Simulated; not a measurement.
Cf3+, configuration [Rn] 5f9. All-electron calculation, scalar-relativistic Kohn-Sham, LDA (Slater exchange, Perdew-Zunger correlation), spin-polarised, spherical densities, finite nucleus; open shells are filled with parallel spins first (spin-orbit coupling, left out, can overturn this in heavy ions); Fermi nuclear charge, rms radius 5.84 fm (estimated from 0.836 A^(1/3) + 0.57 fm). Program: a radial shooting solver on a logarithmic mesh with Libxc functionals.

Radial electron density D(r) = 4 pi r^2 rho(r):

```
   r/bohr * D(r) (the largest magnitude, 196, reaches the edge; | marks zero)
  0.00111 |         *
 0.001303 |           *
 0.001517 |             *
  0.00178 |                *
 0.002072 |                  *
 0.002412 |                     *
 0.002831 |                         *
 0.003295 |                            *
 0.003867 |                                *
 0.004502 |                                  *
 0.005283 |                                     *
 0.006151 |                                       *
 0.007218 |                                        *
 0.008403 |                                       *
 0.009782 |                                      *
  0.01148 |                                     *
  0.01336 |                                   *
  0.01568 |                                  *
  0.01826 |                                   *
  0.02142 |                                      *
  0.02494 |                                           *
  0.02927 |                                                 *
  0.03407 |                                                     *
  0.03967 |                                                      *
  0.04655 |                                                   *
  0.05419 |                                               *
   0.0636 |                                           *
  0.07404 |                                           *
  0.08688 |                                                *
   0.1011 |                                                    *
   0.1187 |                                                    *
   0.1382 |                                             *
   0.1609 |                                     *
   0.1888 |                                 *
   0.2198 |                                   *
   0.2579 |                                       *
   0.3002 |                                    *
   0.3523 |                           *
   0.4102 |                   *
   0.4813 |              *
   0.5603 |             *
   0.6523 |            *
   0.7655 |          *
   0.8912 |        *
    1.046 |     *
    1.218 |    *
    1.429 |   *
    1.663 | *
    1.952 |*
    2.272 |*
    2.645 *
    3.104 *
    3.614 *
    4.241 *
    4.937 *
    5.794 *
```

D(r) has 4 maxima, at r = 0.00751, 0.0387, 0.109, 0.264 bohr, and minima at 0.0156, 0.0683, 0.190 bohr, inside which lie 1.82, 10.79, 30.28 electrons.

The run behind this took 0.45 s on one thread of Arm Neoverse N1. The host was shared, so the time is rough.
